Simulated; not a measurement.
Intended: C4H12Ge (SMILES CC(C)[CH2][GeH3]), singlet, geometry from GFN2-xTB, the program with SVWN5/3-21G.

Here is a job for the program.
Input:
```yaml
crystal:
  periodic: [false, false, false]
  atoms:
    - {symbol: Ge, position_ang: [1.19204730, 0.56714476, -0.05754356]}
    - {symbol: C, position_ang: [-0.14291499, -0.40813352, 1.02478555]}
    - {symbol: C, position_ang: [-1.47181421, -0.75171789, 0.35417463]}
    - {symbol: C, position_ang: [-1.27787032, -1.78595875, -0.74868490]}
    - {symbol: C, position_ang: [-2.14060935, 0.49817568, -0.20427519]}
    - {symbol: H, position_ang: [2.47695911, 0.63797260, 0.70755841]}
    - {symbol: H, position_ang: [1.51822983, -0.07475567, -1.36893037]}
    - {symbol: H, position_ang: [0.79742154, 1.98087734, -0.34754028]}
    - {symbol: H, position_ang: [-0.33651492, 0.20244411, 1.91116398]}
    - {symbol: H, position_ang: [0.32633876, -1.32831449, 1.38212088]}
    - {symbol: H, position_ang: [-2.13107858, -1.18576940, 1.11818937]}
    - {symbol: H, position_ang: [-0.64106043, -1.38068517, -1.53369694]}
    - {symbol: H, position_ang: [-2.23428227, -2.05938865, -1.18936037]}
    - {symbol: H, position_ang: [-0.81099573, -2.68634650, -0.35444740]}
    - {symbol: H, position_ang: [-1.53940228, 0.90778741, -1.01628749]}
    - {symbol: H, position_ang: [-2.24171535, 1.25754145, 0.56886375]}
    - {symbol: H, position_ang: [-3.13015973, 0.26581165, -0.59224003]}
basis:
  gaussian:
    orbitals: 3-21G.json
hamiltonian:
  xc: {name: SVWN5}
total_charge: 1
```
The basis file holds 3-21G in the JSON format of the Basis Set Exchange.

It wrote (shortened):

```
Functional definition: SVWN5
1157 factors; their error is unknown
mean field evaluation 1: about -60404.5173 eV, gradient 9.5e1 eV
mean field evaluation 2: about -60200.9301 eV, gradient 2.3e2 eV
mean field evaluation 4: about -60425.1749 eV, gradient 3.0e1 eV
mean field evaluation 8: about -60428.6229 eV, gradient 1.4e0 eV
mean field evaluation 16: about -60428.5024 eV, gradient 2.0e-1 eV
mean field evaluation 32: about -60428.5026 eV, gradient 2.4e-4 eV
mean field evaluation 64: about -60427.1153 eV, gradient 3.7e0 eV
mean field evaluation 96: about -60385.6153 eV, gradient 7.4e1 eV
a density is far from that of the atoms, so the factors are made again for it
1029 factors; integrals over basis functions are off by at most 1.1e-4 eV
mean field -60428.50067082 eV, -2220.7064397436 hartree, gradient 1.2e-5 eV, S^2 0.750000; 0 other end points of the search recorded, 0 dependent functions left out
reference -60428.50070419 eV, -2220.7064409702 hartree; 34, 33 occupied and 49, 50 virtual orbitals, 1029 factors
Total energy: -60428.50070419 eV, -2220.7064409702 hartree
```

Task: Find the mistake and give the fix.

Result: The charge was typed as 1. The run ends without an error, but with the wrong result: -2220.70644 Eh against -2221.06648 Eh for the correct input (225.9 kcal/mol). Signs: <S^2> 0.75 in place of 0.00. Mend: total_charge 0.
```diff
   xc: {name: SVWN5}
-total_charge: 1
```
